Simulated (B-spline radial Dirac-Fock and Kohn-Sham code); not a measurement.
The computed values come from an atomic code on a B-spline grid: Dirac-Fock (average of configuration) total-energy differences with a finite nucleus, the Breit interaction including its frequency dependence, and self-energy and vacuum-polarisation corrections. Free neutral atoms.

Q: Order these X-ray lines by photon energy, lowest first.
A. Am Lγ3
B. Es Lγ5
C. La Kβ3
D. Sm Kβ2''
E. Pu Lγ4
F. Sm Kα1

A: A (22641.8 eV), E (22889.3 eV), B (23975.7 eV), C (37714.5 eV), F (40116.3 eV), D (46547.9 eV).
